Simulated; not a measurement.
Intended: H6NSi2, doublet, geometry from GFN2-xTB, the program with MP2/3-21G.

The input:
Input:
```yaml
crystal:
  periodic: [false, false, false]
  atoms:
    - {symbol: Si, position_ang: [1.53770198, -0.33145031, -0.39598930]}
    - {symbol: N, position_ang: [0.16585861, 0.52325385, 0.24034041]}
    - {symbol: Si, position_ang: [-1.50779748, 0.09043128, 0.19652068]}
    - {symbol: H, position_ang: [1.22171949, -1.75178345, -0.39037341]}
    - {symbol: H, position_ang: [2.69248757, 0.05722865, 0.40981892]}
    - {symbol: H, position_ang: [0.35719161, 1.47792775, 0.49780482]}
    - {symbol: H, position_ang: [-1.63303918, -1.25380140, 0.76017233]}
    - {symbol: H, position_ang: [-2.02039665, 0.09245924, -1.17871708]}
    - {symbol: H, position_ang: [-2.19763622, 1.08945876, 1.01147203]}
basis:
  gaussian:
    orbitals: 3-21G.json
magnetization: {spin_polarized: true, initial_magnetization: 1}
correlation: {method: mp2, frozen_orbitals: {"Si": 0}}
```
The basis file holds 3-21G in the JSON format of the Basis Set Exchange.

The log (banner, timings and long lists left out):

```
Functional definition: HF
Error: "frozen_orbitals" has no count for N
```

Why isn't this the intended calculation, and what should change?

frozen_orbitals names only one element. The program stops before any SCF cycle: `Error: "frozen_orbitals" has no count for N`. Mend: name every element, or drop it.
```diff
 magnetization: {spin_polarized: true, initial_magnetization: 1}
-correlation: {method: mp2, frozen_orbitals: {"Si": 0}}
+correlation: {method: mp2}
```
The mended run converges to -632.61945 Eh.
